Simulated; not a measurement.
The input (input.yaml):

```yaml
crystal:
  periodic: [false, false, false]
  atoms:
    - { symbol: B, position_ang: [0.0, 0.0, 0.0] }
    - { symbol: Cl, position_ang: [0.0, 0.0, 2.21] }
    - { symbol: Cl, position_ang: [1.6108, 0.0, -0.93] }
    - { symbol: Cl, position_ang: [-1.6108, 0.0, -0.93] }
    - { symbol: Si, position_ang: [0.094, -2.1331, 0.7095] }
    - { symbol: H, position_ang: [-0.6959, -2.9783, -0.1812] }
    - { symbol: H, position_ang: [1.4817, -2.5871, 0.7061] }
    - { symbol: H, position_ang: [-0.4425, -2.2202, 2.0645] }
    - { symbol: H, position_ang: [0.0569, -1.2896, 1.8528] }
basis:
  gaussian: { orbitals: def2-mTZVP }
hamiltonian:
  xc: hf
relax:
  f_tol: 0.15
  max_steps: 25
  restrain:
    - { distance: [0, 4], at: 1.95, k: 30.0 }
    - { distance: [8, 1], at: 1.37, k: 30.0 }
    - { distance: [0, 1], at: 3.06, k: 30.0 }
    - { distance: [8, 4], at: 2.66, k: 30.0 }
output:
  orbitals: {}
```

Run as:

```bash
$ dft run input.yaml --threads 4 --pin off --max-ram 5120MiB --backend cpu --events-out ev --progress --plain --runs-dir out
```

Hardware: 4 threads of Arm Neoverse V1, on a shared host.

Task: Roughly how long does this run take, and how much memory?

Result: 13 s, with a peak of 0.28 GiB, for 11 ionic steps.
